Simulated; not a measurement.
A set of 12 reactions (group exchange), with CCSD(T)/CBS values in kJ/mol:

| reaction | ΔE |
| --- | --- |
| `CC(F)[SiH3]` + `[SnH4]` → `C[CH]([SiH3])[SnH3]` + H–F | -88.6 |
| `N#CC1=CCCCC1` + CH₄ → `CC1=CCCCC1` + `C#N` | 42.7 |
| `[CH3][Al]1[CH2][SiH]1F` + `BO[SiH2]C` → `BO[SiH](C)C` + `F[SiH]1[CH2][AlH]1` | -0.1 |
| `O[SiH](Cl)C#C[SiH](Cl)Cl` + `C[SiH](O)F` → `O[Si@H](Cl)C[Si@@H](O)F` + `C#C[SiH](Cl)Cl` | 14.9 |
| `NC([AsH2])C=O` + `[InH3]` → `N[CH]([AsH2])[InH2]` + `C=O` | 22.5 |
| `O[Si](O)(O)[O][Sn]([Cl])([Cl])[Cl]` + SiH₄ → `[SiH3][Sn]([Cl])([Cl])[Cl]` + `O[Si](O)(O)O` | -2.9 |
| `C[SiH](F)CCl` + `C=CCCS` → `C[SiH](F)CS` + `C=CCCCl` | -10.7 |
| `O[BH][GeH3]` + `CCC1=CS1` → `CC[BH][GeH3]` + `OC1=CS1` | 205.3 |
| `CCOBO` + `CO[SiH3]` → `CO[SiH2]BO` + `CCO` | 159.3 |
| `FC[SiH]([SiH3])Cl` + `CCN` → `NCCCF` + `[SiH3][SiH2]Cl` | 11.4 |
| `CC[SiH]([SiH3])Cl` + `BCCl` → `BC(Cl)CC` + `[SiH3][SiH2]Cl` | 17.2 |
| `CCB(O)OC` + `C=CCC` → `CCB(O)CC` + `C=COC` | 154.3 |

Gas-phase electronic energies from the program, PBE0-D4/def2-TZVP geometries. CCSD(T)/CBS is the MP2 limit (def2-TZVPP, def2-QZVPP) plus CCSD(T) − MP2 in def2-TZVPP, frozen cores. This one scheme is used for every species. DFT in def2-TZVPP. B3LYP here is the variant with VWN-RPA as its local correlation; programs differ in this. def2 core potentials past Kr. For As, Ge, In, Sn outer-core shells are correlated without core-valence functions, which leaves a few kJ/mol of doubt a bond. Scalar relativity is left out up to krypton. One conformer a species, not always the lowest. Close contacts that the SMILES don't draw, and that count in the energies: Cl···B 2.13 Å in `BC(Cl)CC`.

Q: Give the mean, mean absolute and largest difference (level minus CCSD(T)/CBS, kJ/mol) for: PBE-D4, PBE0-D4, B3LYP-D4, ωB97X-V, ωB97M-V, PBE, r2SCAN, B3LYP, MP2/def2-TZVPP, CCSD/def2-TZVPP, HF/def2-QZVPP, MP2/def2-QZVPP, SCS-MP2/def2-QZVPP, HF/CBS(def2). (An estimate is asked.)

A: Computed: 
```csv
level,mean,mean absolute,largest
PBE-D4,-1.6,10.8,23.1
PBE0-D4,-0.4,8.4,18.5
B3LYP-D4,3.8,7.3,27.6
ωB97X-V,2.9,6.8,30.1
ωB97M-V,2.6,6.1,24.6
PBE,-0.5,12.7,32.4
r2SCAN,3.0,8.6,29.6
B3LYP,5.8,10.4,42.7
MP2/def2-TZVPP,1.2,3.6,-9.8
CCSD/def2-TZVPP,2.7,3.5,14.1
HF/def2-QZVPP,12.5,15.0,48.6
MP2/def2-QZVPP,0.3,3.6,-15.6
SCS-MP2/def2-QZVPP,2.7,3.0,8.3
HF/CBS(def2),12.6,15.0,48.5
```

The largest T1 diagnostic in the set is 0.015, for `C=O` (customary mark 0.02).

CCSD(T)/CBS is a level of theory with its own doubt, and the functionals carry their triple-zeta basis error, so these figures describe this set and don't rank the functionals.

Wall times of runs on species here (2 to 19 atoms): PBE-D4/def2-TZVPP single point (47 runs), 0.2 to 13 s each on 2 to 8 threads, plus one NVIDIA H100 GPU for 8 of the runs; B97M-V/def2-TZVPP single point (31 runs), 0.45 to 23 s each on 2 to 8 threads, plus one NVIDIA H100 GPU for 3 of the runs; MP2/def2-QZVPP single point (39 runs), 3.7 to 39 s each on 2 to 8 threads, plus one NVIDIA H100 GPU for 8 of the runs; PBE0-D4/def2-TZVP vibrational analysis (29 runs), 1.2 s to 4.8 min each on 2 to 5 threads, plus one NVIDIA H100 GPU for 2 of the runs. They ran on various AMD EPYC, Arm Neoverse and Intel Xeon processors (where recorded). Some hosts and some GPUs were shared, and the program was a development build.
